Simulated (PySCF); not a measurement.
**Finite-field polarisability of Ti²⁺ (titanium, charge +2)**

[Ar] 3d2, high-spin 3F determinant. Computed with PySCF 2.14 in def2-TZVPPD, with no relativity, point nucleus. Frozen: [Ar]. Energy changes in a uniform field (μhartree):

```tsv
axis	F (au)	HF	MP2	CCSD	CCSD(T)
x	0.0069	-99.880	-101.238	-102.147	-102.147
x	0.0138	-399.904	-405.371	-409.055	-409.055
y	0.0069	-99.880	-101.238	-102.147	-102.147
y	0.0138	-399.904	-405.371	-409.055	-409.055
z	0.0069	-99.918	-101.278	-102.185	-102.185
z	0.0138	-400.515	-406.010	-409.683	-409.683
```

**Question.** Derive α along x at CCSD(T) from the two fields.

**Answer.** With ΔE = −αF²/2 − γF⁴/24, α = −(16 ΔE(F) − ΔE(2F))/(6F²) = 4.289 bohr³.

**Question.** And the mean polarisability at each level?

**Answer.** HF 4.194, MP2 4.251, CCSD 4.289, CCSD(T) 4.289 bohr³.
